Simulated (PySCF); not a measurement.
Electric field gradients of Pt(CS)4 ([S+]#[C-]->[Pt](<-[C-]#[S+])(<-[C-]#[S+])<-[C-]#[S+], C4PtS4)

Geometry (Å), atoms numbered from 1 in this order:
```xyz
9

Pt    0.011   -0.008    0.000
C    -0.004   -0.013    1.936
S    -0.015   -0.016    3.481
C     1.838   -0.021   -0.639
S     3.295   -0.032   -1.150
C    -0.883    1.586   -0.639
S    -1.593    2.859   -1.151
C    -0.900   -1.582   -0.664
S    -1.617   -2.841   -1.200
```

Method: field gradients with picture change at PBE0/pcSseg-1 (x2c-TZVPall-2c with s functions decontracted on Pt, pcSseg-1 with s functions decontracted on S), 2c X2C, spin–orbit coupling included (SNSO), isolated molecule, Gaussian nuclear model, structure from PBE0-D3(BJ)/def2-SVP; PySCF 2.14 with density-fitted X2C routines.

Quadrupole moments (barn): 33S -0.0678.

Question: Give Vzz, the asymmetry η and eQq/h.

Answer: 
| nucleus | atoms | Vzz (au) | η | eQq/h (MHz) |
| --- | --- | --- | --- | --- |
| 33S | S3/S5/S7/S9 | 0.228 | 0.04 | -3.64 |

Time and hardware: the PySCF run behind this (9 atoms in its input) took 36 min of wall time on one thread of Arm Neoverse N1, with a peak memory of 2.4 GiB. The host was shared, so the time is rough.
